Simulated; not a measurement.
Reactions of C₄H₃Al (`C#CC#[C][AlH2]`).

Gas-phase electronic energies from the program, PBE0-D4/def2-TZVP geometries. CCSD(T)/CBS adds triple-zeta CCSD(T) − MP2 to the extrapolated MP2 energy (def2 sets, frozen cores). This one scheme is used for every species. One conformer a species, not always the lowest. Close contacts that the SMILES don't draw, and that count in the energies: Al···F 1.99 Å in `[F][Al]([F])[S][AlH2]`.

Q: Order these by ΔE at CCSD(T)/CBS, lowest first. (An estimate is asked.)
A. `C#CC#[C][AlH2]` + `NCS` → `C#CSCN` + `C#[C][AlH2]`
B. `C#CC#[C][AlH2]` + `[F][Al]([F])[SH]` → `[F][Al]([F])[S][AlH2]` + `C#CC#C`
C. `C#CC#[C][AlH2]` + `C[SiH](F)CF` → `FC[SiH](F)[AlH2]` + `C#CC#CC`
D. `C#CC#[C][AlH2]` + `F[SiH](F)F` → `C#C[Si](F)(F)F` + `C#[C][AlH2]`
E. `C#CC#[C][AlH2]` + `C[NH][AlH2]` → `C[N]([AlH2])[AlH2]` + `C#CC#C`
F. `C#CC#[C][AlH2]` + orthosilicic acid → `O[Si](O)(O)[O][AlH2]` + `C#CC#C`

A: F (-92.7 kJ/mol), B (-79.3 kJ/mol), D (-29.5 kJ/mol), E (-15.5 kJ/mol), A (+17.8 kJ/mol), C (+112.0 kJ/mol).

Largest T1 diagnostic: 0.014, for `C#CC#C`.

Wall-clock times of runs on species here: PBE0-D4/def2-TZVP vibrational analysis (15 runs), 24 s to 6 min each. They ran on 2 to 4 threads of various AMD EPYC, Arm Neoverse and Intel Xeon processors (where recorded). Some shared hosts; development build.
